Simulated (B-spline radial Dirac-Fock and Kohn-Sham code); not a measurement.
Auger decay of the N6 hole in Bh⁷⁺

System: bohrium as Bh⁷⁺, configuration [Rn] 5f14 (predicted ground configuration).

Input of the calculation (task.json; shells as n, l, electrons):

```json
{"items": [{
  "Z": 107,
  "q": 7,
  "cfg": [[1, 0, 2], [2, 0, 2], [2, 1, 6], [3, 0, 2], [3, 1, 6], [3, 2, 10], [4, 0, 2], [4, 1, 6], [4, 2, 10], [4, 3, 14], [5, 0, 2], [5, 1, 6], [5, 2, 10], [5, 3, 14], [6, 0, 2], [6, 1, 6]],
  "A": 270,
  "rrms": 5.9733,
  "do": ["binding", "quiet", "decay"],
  "holes": ["K", "L1", "L2", "L3", "M1", "M2", "M3", "M4", "M5", "N1", "N2", "N3", "N4", "N5", "N6", "N7"]
}]}
```

Run with: `python xray_run.py task.json out`

These are calculated numbers from an atomic code on a B-spline grid; the model is one-electron (LDA, Dirac) transition rates at Dirac-Fock energies. Kinetic energies are configuration averages from the vacuum level; the two-hole energies are estimated from single-hole states.

```
transition  kinetic energy (eV)  width (meV)  share (%)
   N6-O1O6                34.83         99.3        8.2
   N6-O1O7                39.11         25.6        2.1
   N6-O3O4                90.96         38.2        3.2
   N6-O3O5                115.3         24.2        2.0
   N6-O2O6                136.0         91.1        7.5
   N6-O2O7                139.4         18.4        1.5
   N6-O4O5                261.4         11.7        1.0
   N6-O3O6                287.6          134       11.1
   N6-O4O6                437.5          120        9.9
   N6-O4O7                439.7         9.91        0.8
   N6-O5O6                458.2          183       15.1
   N6-O6P1                571.7         18.0        1.5
   N6-O6P2                609.7         17.6        1.5
   N6-O6O6                632.4          127       10.5
   N6-O6O7                636.0          209       17.3
   N6-O6P3                642.9         24.4        2.0
```

The listed channels hold 95 % of the non-radiative rate. Summed by principal shells, of 1.21 eV in all: NOO 91.9 %, NOP 8.1 %.
